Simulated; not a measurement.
Species: Rn3.1+. Configuration: [Xe] 4f14 5d10 6s(up 1, down 0.9) 6p3 (fractional occupations, a model configuration).

All-electron calculation, non-relativistic Kohn-Sham, LDA (Slater exchange, Perdew-Wang correlation), spin-polarised, spherical densities, point nucleus; open shells are filled with parallel spins first (spin-orbit coupling, left out, can overturn this in heavy ions); relativity is left out, which matters for an element this heavy. Program: a radial shooting solver on a logarithmic mesh with Libxc functionals.

Energy parts (hartree):
| part | energy |
|---|---|
| total | -21858.9288 |
| kinetic | 21852.3889 |
| electron-nucleus | -51863.8397 |
| Hartree | 8533.3913 |
| exchange-correlation | -380.8692 |

Orbitals (lengths in bohr, moments of r in powers of bohr; <r^-3> diverges for s and p1/2):
| orbital | occ. | eigenvalue (hartree) | <r^4> | <r^-3> |
|---|---|---|---|---|
| 1s up | 1 | -3205.947 | 4.312e-07 | - |
| 1s down | 1 | -3205.944 | 4.312e-07 | - |
| 2s up | 1 | -547.7622 | 0.00006830 | - |
| 2s down | 1 | -547.7606 | 0.00006830 | - |
| 2p up | 3 | -528.7185 | 0.00004249 | 22760 |
| 2p down | 3 | -528.7161 | 0.00004249 | 22760 |
| 3s up | 1 | -134.5511 | 0.002252 | - |
| 3s down | 1 | -134.5490 | 0.002252 | - |
| 3p up | 3 | -125.3551 | 0.001968 | 5066 |
| 3p down | 3 | -125.3528 | 0.001968 | 5066 |
| 3d up | 5 | -108.1274 | 0.001278 | 913.9 |
| 3d down | 5 | -108.1252 | 0.001278 | 913.9 |
| 4s up | 1 | -32.41076 | 0.04650 | - |
| 4s down | 1 | -32.40717 | 0.04649 | - |
| 4p up | 3 | -28.28901 | 0.04876 | 1256 |
| 4p down | 3 | -28.28524 | 0.04875 | 1256 |
| 4d up | 5 | -20.62998 | 0.05347 | 204.8 |
| 4d down | 5 | -20.62607 | 0.05345 | 204.8 |
| 4f up | 7 | -10.13321 | 0.06509 | 49.50 |
| 4f down | 7 | -10.12918 | 0.06503 | 49.51 |
| 5s up | 1 | -7.06259 | 0.9644 | - |
| 5s down | 1 | -7.05272 | 0.9598 | - |
| 5p up | 3 | -5.58058 | 1.245 | 265.5 |
| 5p down | 3 | -5.56947 | 1.234 | 266.0 |
| 5d up | 5 | -3.07948 | 2.551 | 32.95 |
| 5d down | 5 | -3.06122 | 2.474 | 33.26 |
| 6s up | 1 | -1.71671 | 26.01 | - |
| 6s down | 0.9 | -1.63854 | 26.17 | - |
| 6p up | 3 | -1.33048 | 41.57 | 41.24 |
| 6p down | 0 | -1.25062 | 43.53 | 41.24 |

The highest occupied level is 6p up at -36.204 eV. The electron density at the nucleus is 4.573e+05 e/bohr^3. Summed over all electrons, <r^2> = 50.81 bohr^2, which gives a Langevin (diamagnetic) susceptibility term of -40.2 x 10^-6 cm^3/mol. The density falls to 0.001 e/bohr^3 at r = 3.84 bohr. Virial ratio -V/T = 2.00030. Spin moment in Bohr magnetons: 3.1.

The calculation behind this took 0.21 s on one thread (processor not recorded).
